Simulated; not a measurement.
The hassium ion Hs+, 107 electrons, occupied as [Rn] 5f14 6d5 7s2 (the NIST ground configuration). All-electron calculation, Dirac Kohn-Sham, PBE, spin-unpolarised, spherical densities, finite nucleus; open shells fill j = l - 1/2 first; Fermi nuclear charge, rms radius 5.97 fm (estimated from 0.836 A^(1/3) + 0.57 fm). Program: a radial shooting solver on a logarithmic mesh with Libxc functionals.

X-ray form factor f0, the Fourier transform of the density (f0(0) = 107):

| sin(theta)/lambda (1/angstrom) | f0 (electrons) |
|---|---|
| 0.05 | 105.723 |
| 0.1 | 102.303 |
| 0.15 | 97.644 |
| 0.2 | 92.561 |
| 0.25 | 87.520 |
| 0.3 | 82.706 |
| 0.4 | 73.929 |
| 0.5 | 66.330 |
| 0.6 | 59.882 |
| 0.8 | 49.922 |
| 1 | 42.796 |
| 1.25 | 36.312 |
| 1.5 | 31.311 |
| 2 | 23.476 |

The run behind this needed 2.9 s of wall time on one thread (processor not recorded).
